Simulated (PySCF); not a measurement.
Al(H)3(HNMe2) (C2H10AlN), SMILES CNC.[AlH3] (of its parts, which are bonded in the computed structure), neutral, multiplicity 1.

The structure is a stationary point at PBE-D3(BJ)/def2-SVP. The structure was generated by enumeration; whether it is a known compound was not checked.

The numbers are results of PBE-D3(BJ)/def2-SVP run with PySCF, not measurements.

Frequencies are harmonic and unscaled.

### Question
Estimate the vibrational spectrum. (Estimate from the structure and the level; the computed values follow.)

### Answer

```
mode  ν (cm⁻¹)  IR (km/mol)  moving atoms (share of kinetic energy)
----  --------  -----------  --------------------------------------
1          107          0.3                           H 90 %, C 9 %
2          200          4.7         C 39 %, H 38 %, N 12 %, Al 12 %
3          200          3.7          H 69 %, Al 11 %, C 10 %, N 9 %
4          225          0.0                                  H 97 %
5          265          0.1                 H 57 %, Al 23 %, C 19 %
6          354          4.2         H 50 %, N 20 %, C 20 %, Al 10 %
7          440         12.5         H 32 %, N 32 %, C 22 %, Al 14 %
8          503         21.6                                  H 88 %
9          535         29.8                          H 71 %, N 19 %
10         731        419.0                                  H 92 %
11         741        161.6                                  H 95 %
12         747        240.5                                  H 94 %
13         911         25.1                  C 49 %, H 26 %, N 25 %
14         982         52.0                                  H 94 %
15        1000         12.2                          H 83 %, C 15 %
16        1050          0.2                          H 70 %, C 25 %
17        1125         23.8                  N 42 %, C 31 %, H 27 %
18        1191          5.2                  H 56 %, N 23 %, C 22 %
19        1221          4.0                  H 63 %, C 22 %, N 15 %
20        1371          3.3                          H 86 %, C 12 %
21        1380          0.3                          H 84 %, C 10 %
22        1399          1.6                          H 83 %, C 17 %
23        1416          3.5                                  H 97 %
24        1429         25.6                                  H 97 %
25        1430         13.8                                  H 94 %
26        1434         17.1                                  H 97 %
27        1797        277.6                                  H 95 %
28        1797        293.0                                  H 95 %
29        1810         41.0                                 H 100 %
30        2962         16.5                                  H 97 %
31        2964         48.5                                  H 97 %
32        3061         16.5                           H 91 %, C 9 %
33        3064          0.0                           H 91 %, C 9 %
34        3097          2.3                          H 90 %, C 10 %
35        3097          1.0                          H 90 %, C 10 %
36        3399         19.1                                  H 93 %
```
